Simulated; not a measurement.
The numbers below are computed, except where a source is named.
Db, 105 electrons, occupied as [Rn] 5f14 6d3 7s2.

Level of theory: scalar-relativistic Kohn-Sham, LDA (Slater exchange, Perdew-Wang correlation), spin-polarised, spherical densities, finite nucleus; open shells are filled with parallel spins first (spin-orbit coupling, left out, can overturn this in heavy ions); Fermi nuclear charge, rms radius 5.96 fm (estimated from 0.836 A^(1/3) + 0.57 fm); hard spherical wall at 3.5 bohr (a radial shooting solver on a logarithmic mesh with Libxc functionals).

Energy parts (eV):
total: -1072895.64
kinetic: 1350026.18
electron-nucleus: -2798848.40
Hartree: 391864.77
exchange-correlation: -15938.19

Orbitals (lengths in bohr, moments of r in powers of bohr; <r^-3> diverges for s and p1/2):
orbital  occ.  eigenvalue (eV)  <r^-3>
1s up       1        -161499.1       -
1s down     1        -161499.1       -
2s up       1        -31863.33       -
2s down     1        -31863.26       -
2p up       3        -24984.06   85290
2p down     3        -24983.99   85290
3s up       1        -8364.715       -
3s down     1        -8364.687       -
3p up       3        -6509.159   21820
3p down     3        -6509.131   21820
3d up       5        -5220.042    2102
3d down     5        -5219.995    2102
4s up       1        -2282.849       -
4s down     1        -2282.791       -
4p up       3        -1680.363    6142
4p down     3        -1680.306    6142
4d up       5        -1189.420   552.4
4d down     5        -1189.355   552.4
4f up       7        -708.9512   128.8
4f down     7        -708.8909   128.8
5s up       1        -537.5790       -
5s down     1        -537.4530       -
5p up       3        -340.5409    1666
5p down     3        -340.4248    1665
5d up       5        -167.8577   127.8
5d down     5        -167.7245   127.9
5f up       7         -10.7485   17.74
5f down     7         -10.3314   17.94
6s up       1         -71.6529       -
6s down     1         -70.9118       -
6p up       3         -25.8535   254.5
6p down     3         -24.5365   260.2
6d up       3           9.5447   11.59
6d down     0          11.2746   11.74
6f up       0          38.9039   3.070
6f down     0          40.4926   2.946
7s up       1          10.4533       -
7s down     1          12.0627       -
7p up       0          28.6233   145.9
7p down     0          29.9580   143.7
7d up       0          57.2220   19.26
7d down     0          58.4152   19.35

The highest occupied level is 7s down at 12.063 eV. The configuration is held as typed, so some empty levels lie below it. Spin moment in Bohr magnetons: 3. The density falls to 0.001 e/bohr^3 at r = 3.32 bohr. The spin density at the nucleus is -42.80 e/bohr^3 (1s -0.59, 2s -3.17, 3s 1.01, 4s 1.12, 5s 0.58, 6s -71.22, 7s 29.47). The electron density at the nucleus is 2.127e+07 e/bohr^3 (large components only). The pressure on the wall is 400 GPa.

Run time: the calculation behind this took 0.43 s on one thread (processor not recorded).
